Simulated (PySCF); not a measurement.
Cartesian coordinates in Å; atom numbers follow the order of the lines, from 1:
```xyz
8

Ag    0.5718   -0.2312    1.3292
C     0.6067   -1.6148    2.7959
O     0.6159   -2.3989    3.6071
S     0.6116    1.4110   -0.2809
C    -0.4406    0.7893   -1.6374
H    -1.5035    0.7780   -1.3572
H    -0.1447   -0.2142   -1.9729
H    -0.3173    1.4807   -2.4838
```

Geometry: PBE0-D3(BJ)/def2-SVP; GIAO shifts from PySCF 2.14.0 with density-fitted response routines, gas phase, scalar relativity only through the core potential, averaged over equivalent atoms.

At PBE0/pcSseg-1 (def2-TZVP on Ag) (130 basis functions, 19 s wall time on 1 thread of an x86-64 server CPU, shared host):
```csv
atoms,δ (ppm)
C2,173.4
C5,13.8
O3,392.1
S4,-102.7
H6/H7/H8,2.17
```

Chemical shifts δ = σref − σ; $^{13}$C (184.41 ppm), $^{1}$H (31.27 ppm) vs TMS; $^{17}$O (334.56 ppm) vs H2O; $^{33}$S (495.66 ppm) vs CS2, all at this level.

Problem. Predict the values at B3LYP/pcSseg-1 (def2-TZVP on Ag) on the same geometry.

Solution. 
| atoms | δ at B3LYP/pcSseg-1 (def2-TZVP on Ag) | change |
| --- | --- | --- |
| C2 | 171.5 | -1.9 |
| C5 | 14.9 | +1.1 |
| O3 | 393.2 | +1.1 |
| S4 | -53.9 | +48.8 |
| H6/H7/H8 | 2.24 | +0.07 |

Chemical shifts δ = σref − σ; $^{13}$C (179.24 ppm), $^{1}$H (31.38 ppm) vs TMS; $^{17}$O (334.04 ppm) vs H2O; $^{33}$S (485.41 ppm) vs CS2, all at this level.

The largest change is at S4 (sulfur bonded to C, Ag). Cost: 130 basis functions, 19 s wall time on 1 thread of an x86-64 server CPU, shared host.

Ag is described by an effective core potential, so it has no shielding of its own here; spin–orbit effects on the atoms bonded to it, which can be large, are absent, and the values of these neighbours are rough. Unscaled 17O shifts of doubly bonded oxygen tend to come out too high, by tens of ppm or more. Experimental scales use liquid or dissolved standards, which lie at an offset from isolated H2O (liquid H2O: subtract about 36 ppm).
